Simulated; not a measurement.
Species: the californium ion Cf39+. Configuration: [Kr] 4d10 4f13. Method: non-relativistic Kohn-Sham, LB94 model potential, spin-polarised, spherical densities, point nucleus; open shells are filled with parallel spins first (spin-orbit coupling, left out, can overturn this in heavy ions); relativity is left out, which matters for an element this heavy; computed with a radial shooting solver on a logarithmic mesh with Libxc functionals.

Normalised radial functions P(r) = r R(r), r in bohr:

```
   r/bohr * 4d down, o 4f up, + 4f down (the largest magnitude, 1.97, reaches the edge; | marks zero, & curves that meet)
0.0005131                             &
0.0006522                             &
0.0008291                             &
 0.001063                             &
 0.001351                             &
 0.001717                             &
 0.002183                             &
 0.002775                             &
 0.003556                             &
 0.004521                             &
 0.005747                             &
 0.007306                             &
 0.009287                             &
  0.01181                             &*
  0.01513                             &*
  0.01923                             & *
  0.02445                             &  *
  0.03108                             &    *
  0.03951                             |&      *
  0.05063                             | &         *
  0.06437                             |  &           *
  0.08183                             |     &          *
    0.104                             |         &    *
   0.1322                             |      *        &
   0.1695                       *     |                     &
   0.2154          *                  |                         &
   0.2739  *                          |                         &
   0.3482   *                         |                     &
   0.4426           *                 |              &
   0.5672                     *       |       &
    0.721                          *  |  &
   0.9166                             *&
```

4d down: eigenvalue -2207.3 eV, 1 radial node at r = 0.154 bohr, <r> = 0.319 bohr, 90 % of the charge inside 0.468 bohr. 4f up: eigenvalue -1842.6 eV, 0 radial nodes, <r> = 0.297 bohr, 90 % of the charge inside 0.449 bohr. 4f down: eigenvalue -1840.9 eV, 0 radial nodes, <r> = 0.297 bohr, 90 % of the charge inside 0.449 bohr.

Timing: the run behind this took 0.21 s on one thread (processor not recorded).
